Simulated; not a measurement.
Reactions of CH$_{7}$FOSi$_{2}$, SMILES `F[SiH2]OC[SiH3]`.

Isolated molecules relaxed with PBE0-D4/def2-TZVP; ΔE leaves out vibrations. CBS: MP2 limit from def2 TZ/QZ plus the TZ coupled-cluster correction, frozen cores. This one scheme is used for every species. Functionals use def2-TZVPP. def2 core potentials past Kr. For Te outer-core shells are correlated without core-valence functions, which leaves a few kJ/mol of doubt a bond. One conformer a species, not always the lowest.

| reaction | PBE-D4 (kJ/mol) | MP2/CBS(def2) (kJ/mol) | CCSD/CBS(def2) (kJ/mol) | HF/CBS(def2) (kJ/mol) |
| --- | --- | --- | --- | --- |
| `F[SiH2]OC[SiH3]` → `CO[SiH2]F` + `[SiH2]` | 222 | 236 | 213 | 197 |
| `F[SiH2]OC[SiH3]` + `CC[TeH]` → `CC[Te][SiH3]` + `CO[SiH2]F` | -79 | -88 | -78 | -75 |
| `F[SiH2]OC[SiH3]` + `NC1=COC1` → `N[SiH2]OC[SiH3]` + `FC1=COC1` | 120 | 138 | 132 | 134 |
| `F[SiH2]OC[SiH3]` → `C[SiH2][SiH](O)F` | -114 | -106 | -102 | -81 |
| `F[SiH2]OC[SiH3]` + BH₃ → `B[SiH2]OC[SiH3]` + H–F | 152 | 181 | 177 | 207 |
| `F[SiH2]OC[SiH3]` + NH₃ → `N[SiH2]OC[SiH3]` + H–F | 84 | 86 | 90 | 105 |
| `F[SiH2]OC[SiH3]` + `O=[C]([AlH2])O[SiH3]` → `O=C(O[SiH3])[SiH2]F` + `[AlH2][O]C[SiH3]` | -26 | -19 | -17 | -13 |
| `F[SiH2]OC[SiH3]` → `OC(F)[SiH2][SiH3]` | 252 | 316 | 303 | 325 |
| `F[SiH2]OC[SiH3]` → `CO[SiH](F)[SiH3]` | -22 | -3 | -8 | -3 |
| `F[SiH2]OC[SiH3]` → `O[SiH](F)C[SiH3]` | -125 | -137 | -129 | -112 |

(1) Give the CCSD(T)/CBS values in the same order. (Estimate.)

Largest T1 diagnostic: 0.016, for `O=[C]([AlH2])O[SiH3]`.

## Answers

(1) Computed: 217, -80, 130, -104, 174, 88, -17, 298, -9, -130 kJ/mol.

Wall-clock times of runs on species here (2 to 14 atoms): PBE-D4/def2-TZVPP single point (19 runs), 0.2 to 4.7 s each; PBE0-D4/def2-TZVPP single point (19 runs), 0.15 to 6 s each; PBE0-D4/def2-TZVP relaxation (19 runs), 0.76 s to 2.1 min each; PBE0-D4/def2-TZVP vibrational analysis (12 runs), 0.9 s to 5.2 min each; CCSD(T)/def2-TZVPP single point (19 runs), 0.25 s to 14 min each. They ran on 2 to 4 threads of various AMD EPYC and Arm Neoverse processors (where recorded). Some hosts were shared, and the program was a development build.
